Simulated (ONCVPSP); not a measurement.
**Pseudopotential generation for neon: ONCV, LDA (Perdew-Zunger), scalar-relativistic.**

* Element: Ne
* Generator: ONCVPSP 4.0.1
* Type: optimised norm-conserving Vanderbilt (ONCV)
* Functional: LDA (Perdew-Zunger)
* Relativity: scalar-relativistic
* Frozen core: [He]
* Valence charge: 8
* Reference configuration: 2s2 2p4 (charge +2)
* Partial waves: 2s: rc 0.45 bohr, ncon 4, nbas 8, qcut 14.4 1/bohr, 2 projectors, debl 3.5 Ha; 2p: rc 1.40 bohr, ncon 5, nbas 9, qcut 10.2 1/bohr, 2 projectors, debl 3.9 Ha; d scattering state at 0.06 Ha: rc 1.25 bohr, ncon 4, nbas 7, qcut 7.9 1/bohr, 3 projectors, debl 1.1 Ha
* Local potential: polynomial inside 0.30 bohr (lpopt 5, dvloc0 0 Ha)
* Core correction: Teter function, fcfact 3.25, rcfact 1.35

All-electron outer shells of the reference configuration (LDA (Perdew-Zunger), scalar-relativistic, ld1.x):

```tsv
shell	level (eV)	outermost node (bohr)	outermost maximum (bohr)
1s	-876.38	–	0.10
2s	-77.69	0.22	0.66
2p	-54.94	–	0.58
```

(1) Does the generator finish with these settings?

Results:

(1) No. ONCVPSP 4.0.1 stopped with "ERROR pspot: first pseudo wave function has node, program will stop": the optimised pseudo-wave of the first projector has a node, so the radial equation cannot be inverted for a potential. It happened in the s channel.

The ONCVPSP run behind this lasted 0.21 s of wall time on one thread (processor not recorded).
